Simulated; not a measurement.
Results of a calculation; reference values are marked as such.
All-electron atom: Al10+ in [He] 2s1.

Code: a radial shooting solver on a logarithmic mesh with Libxc functionals. Model: scalar-relativistic Kohn-Sham, r2SCAN, spin-polarised, spherical densities, finite nucleus; open shells are filled with parallel spins first; meta-GGA in the generalised Kohn-Sham scheme; Fermi nuclear charge, rms radius 3.061 fm.

Energy parts (eV):
part                      energy
total                  -4833.357
kinetic                 4852.460
electron-nucleus      -10027.948
Hartree                  588.991
exchange-correlation    -246.860

Orbitals (lengths in bohr, moments of r in powers of bohr; <r^-3> diverges for s and p1/2; r(90%) holds 90 % of the orbital's charge):
orbital	occ.	eigenvalue (eV)	<r^4>	<r>	<r^-3>	r(90%)
1s up	1	-1952.724	0.0009217	0.1188	-	0.212
1s down	1	-1949.983	0.0009149	0.1189	-	0.212
2s up	1	-425.7973	0.1514	0.5097	-	0.777

The highest occupied level is 2s up at -425.80 eV. Spin moment in Bohr magnetons: 1.

The calculation behind this took 0.06 s on one thread (processor not recorded).
